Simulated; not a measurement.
Results of a calculation; reference values are marked as such.
Exchange energies: the exact (Fock) value of the Kohn-Sham orbitals and density-functional approximations, as 100 (|E| - |E exact|)/|E exact|, negative where the magnitude is too small. Species: P4+ [Ne] 3s1; Rf2+ [Rn] 5f14 7s2; Ac3+ [Rn]; Be3+ 1s1. Level of theory: non-relativistic Kohn-Sham, exchange-only B88, spin-polarised, spherical densities, point nucleus (a radial shooting solver on a logarithmic mesh with Libxc functionals). Every spin shell is full or empty, so the densities are truly spherical. Functionals are evaluated on that one density, not self-consistently.

functional            P4+      Rf2+      Ac3+      Be3+
exact (hartree)  -21.2966  -527.408  -407.900  -1.24519
LDA                 -8.37     -3.35     -3.68    -14.18
B88                 -0.02     +0.08     +0.02     -0.78
PBE                 -0.60     -0.30     -0.38     -1.99
PBEsol              -3.66     -1.59     -1.77     -6.26
PW86                +0.50     -0.44     -0.47     -0.25
OPTX                0.00     +2.23     +1.96     -0.54
WC                  -1.72     -0.53     -0.64     -3.96
SOGGA               -3.71     -1.59     -1.78     -6.48
B86b                +0.05     0.00     -0.05     -1.05
TPSS                +0.24     -0.46     -0.50     +0.05
r2SCAN              +0.04     -0.22     -0.24     +0.05
Tao-Mo              -0.11     -0.80     -0.87     +0.07
MVS                 -0.23     +0.04     +0.02     +0.06

Timing: 4 timed runs behind this took 0.09 to 0.54 s of wall time each, on one thread (processor not recorded).
